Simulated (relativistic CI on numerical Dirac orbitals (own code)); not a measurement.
## Forbidden lines of Db⁵⁴⁺

These numbers are calculated, not measured: Dirac-Coulomb-Breit CI, orbitals from a KLI potential per configuration, QED by a radiative potential, unscaled Slater integrals (own radial code, finite nucleus).

Configuration list (outside the closed core [Ar] 3d10): 4s2.4p6.4d10.4f5, 4s2.4p6.4d9.4f6, 4s2.4p6.4d10.4f4.5s, 4s2.4p5.4d10.4f6, 4s2.4p6.4d10.4f4.5p, 4s2.4p6.4d10.4f3.5s2, 4s.4p6.4d10.4f6, 4s2.4p6.4d10.4f3.5s.5p, 4s2.4p6.4d10.4f4.5d, 4s2.4p6.4d10.4f3.5p2, 4s2.4p6.4d10.4f3.5s.5d, 4p6.4d10.4f7, 4s2.4p5.4d10.4f4.5s2. Levels of other configurations are missing.

| λ vac (Å) | Lower | Upper | Type | A (s⁻¹) | gf | Branching (%) |
| --- | --- | --- | --- | --- | --- | --- |
| 215.91 | 4s2.4p6.4d10.4f5 4G°_5/2 [1] | 4s2.4p6.4d10.4f5 4D°_7/2 [21] | M1 | 9.90e+03 | 5.54e-07 | 32.6 |
| 294.60 | 4s2.4p6.4d10.4f5 4G°_5/2 [1] | 4s2.4p6.4d10.4f5 2D°_5/2 [12] | M1 | 2.69e+04 | 2.10e-06 | 64.3 |
| 350.34 | 4s2.4p6.4d10.4f5 4F°_3/2 [4] | 4s2.4p6.4d10.4f5 4P°_3/2 [32] | M1 | 9.59e+04 | 7.06e-06 | 50.8 |
| 365.54 | 4s2.4p6.4d10.4f5 2L°_15/2 [6] | 4s2.4p6.4d10.4f5 2K°_13/2 [36] | M1 | 2.05e+04 | 5.76e-06 | 20.8 |
| 366.23 | 4s2.4p6.4d10.4f5 6H°_5/2 [3] | 4s2.4p6.4d10.4f5 4F°_5/2 [25] | M1 | 2.29e+05 | 2.76e-05 | 60.3 |
| 374.10 | 4s2.4p6.4d10.4f5 2L°_15/2 [6] | 4s2.4p6.4d10.4f5 4K°_13/2 [35] | M1 | 9.91e+04 | 2.91e-05 | 70.0 |
| 377.70 | 4s2.4p6.4d10.4f5 4F°_3/2 [4] | 4s2.4p6.4d10.4f5 4F°_5/2 [25] | M1 | 8.97e+04 | 1.15e-05 | 23.6 |
| 386.17 | 4s2.4p6.4d10.4f5 4G°_7/2 [2] | 4s2.4p6.4d10.4f5 2G°_7/2 [20] | M1 | 1.09e+05 | 1.95e-05 | 23.4 |
| 390.42 | 4s2.4p6.4d10.4f5 2H°_9/2 [7] | 4s2.4p6.4d10.4f5 2H°_11/2 [34] | M1 | 1.32e+04 | 3.62e-06 | 13.5 |
| 400.19 | 4s2.4p6.4d10.4f5 4I°_11/2 [8] | 4s2.4p6.4d10.4f5 2K°_13/2 [36] | M1 | 7.16e+04 | 2.41e-05 | 72.6 |
| 407.35 | 4s2.4p6.4d10.4f5 4G°_7/2 [2] | 4s2.4p6.4d10.4f5 6F°_5/2 [16] | M1 | 2.00e+05 | 2.99e-05 | 32.1 |
| 407.66 | 4s2.4p6.4d10.4f5 6H°_5/2 [3] | 4s2.4p6.4d10.4f5 2G°_7/2 [20] | M1 | 3.06e+05 | 6.10e-05 | 65.8 |
| 408.60 | 4s2.4p6.4d10.4f5 6H°_5/2 [3] | 4s2.4p6.4d10.4f5 4F°_3/2 [18] | M1 | 3.38e+04 | 3.38e-06 | 8.3 |
| 410.47 | 4s2.4p6.4d10.4f5 4I°_11/2 [8] | 4s2.4p6.4d10.4f5 4K°_13/2 [35] | M1 | 1.34e+04 | 4.74e-06 | 9.5 |
| 411.92 | 4s2.4p6.4d10.4f5 4I°_11/2 [8] | 4s2.4p6.4d10.4f5 2H°_11/2 [34] | M1 | 5.80e+04 | 1.77e-05 | 59.3 |
| 415.20 | 4s2.4p6.4d10.4f5 4F°_3/2 [4] | 4s2.4p6.4d10.4f5 2P°_1/2 [22] | M1 | 3.57e+05 | 1.84e-05 | 84.9 |
| 417.60 | 4s2.4p6.4d10.4f5 2H°_9/2 [7] | 4s2.4p6.4d10.4f5 6F°_9/2 [27] | M1 | 7.33e+04 | 1.92e-05 | 32.7 |
| 420.82 | 4s2.4p6.4d10.4f5 2K°_13/2 [9] | 4s2.4p6.4d10.4f5 4K°_13/2 [35] | M1 | 2.81e+04 | 1.05e-05 | 19.9 |
| 422.33 | 4s2.4p6.4d10.4f5 4I°_11/2 [8] | 4s2.4p6.4d10.4f5 4H°_9/2 [31] | M1 | 3.59e+04 | 9.60e-06 | 22.5 |
| 422.35 | 4s2.4p6.4d10.4f5 2K°_13/2 [9] | 4s2.4p6.4d10.4f5 2H°_11/2 [34] | M1 | 1.35e+04 | 4.33e-06 | 13.8 |
| 422.92 | 4s2.4p6.4d10.4f5 4F°_3/2 [4] | 4s2.4p6.4d10.4f5 4F°_3/2 [18] | M1 | 1.36e+05 | 1.46e-05 | 33.4 |
| 425.85 | 4s2.4p6.4d10.4f5 4G°_7/2 [2] | 4s2.4p6.4d10.4f5 6H°_9/2 [15] | M1 | 5.23e+05 | 1.42e-04 | 91.5 |
| 425.94 | 4s2.4p6.4d10.4f5 2H°_9/2 [7] | 4s2.4p6.4d10.4f5 4G°_7/2 [26] | M1 | 1.61e+05 | 3.49e-05 | 75.2 |
| 431.33 | 4s2.4p6.4d10.4f5 6H°_5/2 [3] | 4s2.4p6.4d10.4f5 6F°_5/2 [16] | M1 | 2.48e+05 | 4.15e-05 | 39.8 |
| 443.67 | 4s2.4p6.4d10.4f5 2K°_13/2 [9] | 4s2.4p6.4d10.4f5 4L°_15/2 [28] | M1 | 1.28e+05 | 6.06e-05 | 99.5 |
| 446.95 | 4s2.4p6.4d10.4f5 2L°_15/2 [6] | 4s2.4p6.4d10.4f5 4M°_17/2 [24] | M1 | 1.97e+05 | 1.06e-04 | 100.0 |
| 447.32 | 4s2.4p6.4d10.4f5 4F°_3/2 [4] | 4s2.4p6.4d10.4f5 6F°_5/2 [16] | M1 | 1.71e+05 | 3.08e-05 | 27.5 |
| 449.39 | 4s2.4p6.4d10.4f5 4G°_5/2 [1] | 4s2.4p6.4d10.4f5 4F°_3/2 [4] | M1 | 1.60e+05 | 1.93e-05 | 100.0 |
| 450.57 | 4s2.4p6.4d10.4f5 4D°_1/2 [5] | 4s2.4p6.4d10.4f5 2P°_1/2 [22] | M1 | 6.36e+04 | 3.87e-06 | 15.1 |
| 459.68 | 4s2.4p6.4d10.4f5 4D°_1/2 [5] | 4s2.4p6.4d10.4f5 4F°_3/2 [18] | M1 | 2.33e+05 | 2.95e-05 | 57.1 |
| 466.77 | 4s2.4p6.4d10.4f5 4G°_5/2 [1] | 4s2.4p6.4d10.4f5 6H°_5/2 [3] | M1 | 2.62e+05 | 5.14e-05 | 100.0 |
| 468.86 | 4s2.4p6.4d10.4f5 2G°_7/2 [10] | 4s2.4p6.4d10.4f5 4H°_9/2 [31] | M1 | 1.01e+05 | 3.32e-05 | 63.2 |
| 483.97 | 4s2.4p6.4d10.4f5 2L°_15/2 [6] | 4s2.4p6.4d10.4f5 4M°_15/2 [17] | M1 | 2.41e+05 | 1.35e-04 | 88.9 |
| 493.58 | 4s2.4p6.4d10.4f5 2G°_7/2 [10] | 4s2.4p6.4d10.4f5 6F°_9/2 [27] | M1 | 5.48e+04 | 2.00e-05 | 24.4 |
| 494.14 | 4s2.4p6.4d10.4f5 2H°_9/2 [7] | 4s2.4p6.4d10.4f5 6H°_11/2 [19] | M1 | 1.74e+05 | 7.64e-05 | 60.2 |
| 498.54 | 4s2.4p6.4d10.4f5 4G°_5/2 [1] | 4s2.4p6.4d10.4f5 4G°_7/2 [2] | M1 | 3.05e+05 | 9.09e-05 | 100.0 |
| 505.28 | 4s2.4p6.4d10.4f5 2G°_7/2 [10] | 4s2.4p6.4d10.4f5 4G°_7/2 [26] | M1 | 3.51e+04 | 1.07e-05 | 16.4 |
| 509.54 | 4s2.4p6.4d10.4f5 4I°_11/2 [8] | 4s2.4p6.4d10.4f5 4L°_13/2 [23] | M1 | 8.48e+04 | 4.62e-05 | 34.7 |
| 517.38 | 4s2.4p6.4d10.4f5 2G°_7/2 [10] | 4s2.4p6.4d10.4f5 4F°_5/2 [25] | M1 | 4.56e+04 | 1.10e-05 | 12.0 |
| 525.60 | 4s2.4p6.4d10.4f5 2K°_13/2 [9] | 4s2.4p6.4d10.4f5 4L°_13/2 [23] | M1 | 1.54e+05 | 8.94e-05 | 63.1 |
| 529.08 | 4s2.4p6.4d10.4f5 4I°_11/2 [8] | 4s2.4p6.4d10.4f5 6H°_11/2 [19] | M1 | 1.04e+05 | 5.22e-05 | 35.9 |
| 560.95 | 4s2.4p6.4d10.4f5 2H°_9/2 [7] | 4s2.4p6.4d10.4f5 6H°_9/2 [15] | M1 | 4.68e+04 | 2.21e-05 | 8.2 |
| 564.44 | 4s2.4p6.4d10.4f5 2G°_9/2 [11] | 4s2.4p6.4d10.4f5 6F°_9/2 [27] | M1 | 8.10e+04 | 3.87e-05 | 36.1 |
| 565.15 | 4s2.4p6.4d10.4f5 2K°_13/2 [9] | 4s2.4p6.4d10.4f5 4M°_15/2 [17] | M1 | 3.01e+04 | 2.31e-05 | 11.1 |
| 604.11 | 4s2.4p6.4d10.4f5 2G°_7/2 [10] | 4s2.4p6.4d10.4f5 2G°_7/2 [20] | M1 | 4.12e+04 | 1.80e-05 | 8.9 |

Terms are leading LS components. Brackets give the number of a level in order of energy, since labels repeat. The list gives strong lines, with weight on those to low levels, among the lowest 400 of 9793 levels, so that lines to higher ones, which can be the strongest, are missing. Levels whose partners in the same complex of configurations lie outside the list can be far off, and so can their lines. Rates are taken at the computed energies, electric ones in the length gauge.

At this charge energies of transitions that change n are usually good to better than 1 %, and those within a shell (Δn = 0) to a few per cent.

LS names give the leading component of a level, which can be under half, so a name can repeat, a term be missing and a line seem to break the LS rules.

Time and hardware: the calculation behind this took 8.7 s of wall time on one thread (processor not recorded).
